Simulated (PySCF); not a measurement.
## How methods differ on the ionisation energy of Rf⁹⁰⁺

Rf⁹⁰⁺ [Ne] 3s2 3p2 [3p1/2^2, M_J = 0] → Rf⁹¹⁺ [Ne] 3s2 3p1 [3p1/2^1, M_J = 1/2], as a difference of total energies. Computed with PySCF 2.14 in an even-tempered Gaussian basis (17 s from 42 bohr⁻², ratio 2.4; 15 p from 54 bohr⁻², ratio 2.4; 4 d from 180 bohr⁻², ratio 2.6; 4 f from 270 bohr⁻², ratio 2.6), with the two-component X2C-1e Hamiltonian. Correlated levels: 1s2 frozen; the 50 highest virtual spinors dropped. "Screened" scales the spin-orbit matrix elements by Boettger's factors to mimic the two-electron term; Breit and QED terms are absent.

```json
{"method": "GHF (spin-free)", "ionisation energy (eV)": "14299.5"}
{"method": "GMP2 (spin-free)", "ionisation energy (eV)": "14300.6"}
{"method": "GHF (screened spin-orbit)", "ionisation energy (eV)": "15775.8"}
{"method": "GMP2 (screened spin-orbit)", "ionisation energy (eV)": "15777.6"}
```

Breit and QED terms and the two-electron picture change are absent.

The spin-free rows relax to the high-spin LS determinant and lack the spin-orbit shift.

The labels give the starting determinants; with spin-orbit coupling the two ends relaxed to ⟨J²⟩ = 0.00, ⟨L²⟩ = 1.41, ⟨S²⟩ = 1.41 and ⟨J²⟩ = 0.75, ⟨L²⟩ = 2.13, ⟨S²⟩ = 0.88.

For comparison: 15800 ± 300 eV (theoretical estimate listed by NIST; NIST Atomic Spectra Database, ionization energies).
